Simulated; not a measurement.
Fr72+, configuration [Ne] 3s2 3p3.

Calculated with a radial shooting solver on a logarithmic mesh with Libxc functionals: scalar-relativistic Kohn-Sham, exchange-only LDA, spin-polarised, spherical densities, point nucleus; open shells are filled with parallel spins first (spin-orbit coupling, left out, can overturn this in heavy ions).

Energy parts (eV):
total: -481804.31
kinetic: 577609.81
electron-nucleus: -1094227.15
Hartree: 39830.94
exchange: -5017.91

Orbitals (lengths in bohr, moments of r in powers of bohr; <r^-3> diverges for s and p1/2; r(90%) holds 90 % of the orbital's charge):
orbital  occ.  eigenvalue (eV)  <1/r>      <r>  <r^-3>  r(90%)
1s up       1        -107799.0  111.6  0.01479       -  0.0272
1s down     1        -107783.5  111.6  0.01479       -  0.0272
2s up       1        -24741.98  26.51  0.06161       -  0.0958
2s down     1        -24728.67  26.52  0.06159       -  0.0958
2p up       3        -21906.26  22.73  0.05647   38470  0.0920
2p down     3        -21889.93  22.73  0.05645   38460  0.0920
3s up       1        -9942.520  10.58   0.1497       -   0.218
3s down     1        -9898.926  10.57   0.1498       -   0.218
3p up       3        -9120.940  9.501   0.1496   10940   0.222
3p down     0        -9077.537  9.495   0.1497   10930   0.222

The highest occupied level is 3p up at -9120.9 eV. For comparison, the ionisation energy in NIST's Atomic Spectra Database is 8950 eV (theoretical). In exact Kohn-Sham theory the highest level is minus the ionisation energy, but local and semilocal functionals leave it too shallow, through self-interaction and a potential that decays too fast; potentials with the right tail come closer. Summed over all electrons, <r^2> = 0.1619 bohr^2, which gives a Langevin (diamagnetic) susceptibility term of -0.128 x 10^-6 cm^3/mol. The density falls to 0.001 e/bohr^3 at r = 0.47 bohr. Spin moment in Bohr magnetons: 3.

Timing: the run behind this took 0.11 s (wall time) on one thread (processor not recorded).
